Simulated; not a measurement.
The iron ion Fe4+, 22 electrons, occupied as [Ne] 3s1 3p6 3d4 4d1 (not the ground configuration). Calculated with a radial shooting solver on a logarithmic mesh with Libxc functionals: scalar-relativistic Kohn-Sham, MS2 meta-GGA, spin-polarised, spherical densities, finite nucleus; open shells are filled with parallel spins first; meta-GGA in the generalised Kohn-Sham scheme; Fermi nuclear charge, rms radius 3.7377 fm.

Radial electron density D(r) = 4 pi r^2 rho(r):

```
   r/bohr * D(r) (the largest magnitude, 34.7, reaches the edge; | marks zero)
 0.004309 |   *
 0.004936 |    *
 0.005656 |     *
 0.006428 |       *
 0.007364 |        *
 0.008437 |           *
 0.009589 |             *
  0.01099 |                *
  0.01259 |                   *
  0.01431 |                       *
  0.01639 |                           *
  0.01878 |                                *
  0.02151 |                                    *
  0.02445 |                                        *
  0.02801 |                                            *
  0.03209 |                                              *
  0.03648 |                                                *
  0.04179 |                                                 *
  0.04788 |                                                *
  0.05441 |                                              *
  0.06234 |                                           *
  0.07142 |                                        *
  0.08183 |                                      *
    0.093 |                                      *
   0.1066 |                                        *
   0.1221 |                                           *
   0.1387 |                                                *
    0.159 |                                                    *
   0.1821 |                                                      *
    0.207 |                                                     *
   0.2371 |                                                *
   0.2717 |                                        *
   0.3113 |                               *
   0.3538 |                        *
   0.4053 |                    *
   0.4643 |                   *
   0.5278 |                     *
   0.6046 |                       *
   0.6927 |                       *
   0.7873 |                      *
    0.902 |                  *
    1.033 |             *
    1.184 |        *
    1.346 |    *
    1.542 |  *
    1.766 | *
    2.007 |*
      2.3 |*
    2.635 |*
    2.995 |*
    3.431 *
    3.931 *
    4.504 *
    5.119 *
    5.864 *
    6.719 *
    7.636 *
```

D(r) has 3 maxima, at r = 0.0408, 0.187, 0.671 bohr, and minima at 0.0894, 0.450 bohr, inside which lie 2.12, 10.73 electrons.

Timing: the calculation behind this took 0.13 s (wall time) on one thread (processor not recorded).
